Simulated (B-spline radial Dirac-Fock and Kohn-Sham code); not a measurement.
# Auger decay of the N7 hole in Ac⁺

System: Ac⁺ in the configuration [Rn] 5f1 7s1 (an excited configuration).

Input of the calculation (task.json; shells as n, l, electrons):

```json
{"items": [{
  "Z": 89,
  "q": 1,
  "cfg": [[1, 0, 2], [2, 0, 2], [2, 1, 6], [3, 0, 2], [3, 1, 6], [3, 2, 10], [4, 0, 2], [4, 1, 6], [4, 2, 10], [4, 3, 14], [5, 0, 2], [5, 1, 6], [5, 2, 10], [5, 3, 1], [6, 0, 2], [6, 1, 6], [7, 0, 1]],
  "A": 227,
  "rrms": 5.6697,
  "do": ["binding", "quiet", "decay"],
  "holes": ["K", "L1", "L2", "L3", "M1", "M2", "M3", "M4", "M5", "N1", "N2", "N3", "N4", "N5", "N6", "N7"]
}]}
```

Run with: `python xray_run.py task.json out`

Method: independent-particle radiative and Coulomb Auger rates from relativistic LDA hole-state orbitals, with Dirac-Fock energies. Computed with a radial B-spline solver. Kinetic energies are configuration averages from the vacuum level; the two-hole energies are estimated from single-hole states.

| transition | kinetic energy (eV) | width (meV) | share (%) |
| --- | --- | --- | --- |
| N7-O3O4 | 21.91 | 12.4 | 8.3 |
| N7-O3O5 | 29.39 | 38.2 | 25.6 |
| N7-O3P1 | – | 5.16 | 3.5 |
| N7-O3P3 | 95.61 | 6.16 | 4.1 |
| N7-O3O7 | 113.8 | 6.25 | 4.2 |
| N7-O4O5 | 119.6 | 17.5 | 11.7 |
| N7-O5O5 | 126.1 | 16.8 | 11.2 |
| N7-O5P3 | 192.7 | 7.54 | 5.1 |
| N7-O4O7 | 205.0 | 5.28 | 3.5 |
| N7-O5O7 | 211.5 | 8.11 | 5.4 |

A dash stands for an energy that rests on an unreliable hole state.

The listed channels hold 83 % of the non-radiative rate. Summed by principal shells, of 0.149 eV in all: NOO 77.3 %, NOP 21.7 %, NOQ 0.6 %, NPP 0.5 %.
